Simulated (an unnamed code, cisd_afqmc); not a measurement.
Species: SeBr, charge 0, doublet. SeBr (SMILES [Se]Br, doublet).
B3LYP-D3(BJ)/def2-TZVP minimum from the unnamed code:
```
Se
Br 1 2.2949
```
Charge 0, spin multiplicity 2.

Atomisation energy term by term, kcal/mol (programs: unnamed code, cisd_afqmc). Radicals and triplets start from unrestricted determinants; spin-orbit coupling is neglected. Correlated methods leave the cores frozen (noble-gas shells, and filled d and f shells in the p block). No relativity. The Monte Carlo rows (phaseless AFQMC, CISD trial, step 0.005/hartree) carry one-sigma bars that omit the constraint's bias. Outlying blocks are dropped, and bars are widened where a walk drifts. Over all cases where full CI ran beside it in this data, AFQMC minus full CI had a median of +0.1 mEh and passed +0.4 mEh in a tenth of the cases. CBS(X,Y): correlation extrapolated as X^-3, Hartree-Fock from the larger set (Q,5: extrapolated as (X+1)exp(-9√X)). A bracket is a step between two methods taken in the basis named. Spin-orbit terms, left out, reach several kcal/mol for Br and I, and more for heavier atoms.

```csv
term,basis,kcal/mol
Hartree-Fock,"CBS(cc-pVQZ,cc-pV5Z)",21.30
CCSD correlation,"CBS(cc-pVQZ,cc-pV5Z)",31.33
(T),"CBS(cc-pVQZ,cc-pV5Z)",4.42
CCSDT(Q) - CCSD(T),cc-pVQZ,0.40
CCSDTQ - CCSDT(Q),cc-pVDZ,-0.04
minus zero-point energy,"B3LYP-D3(BJ)/def2-TZVP, harmonic",-0.45
sum: D0,,57.0
```

The step beyond CCSD(T) by other levels: CCSDTQ in cc-pVDZ 0.45; AFQMC/CISD in cc-pVDZ 0.35 ± 0.13; CCSDT(Q) in cc-pVDZ 0.49; CCSDT(Q) in cc-pVTZ 0.41 kcal/mol.
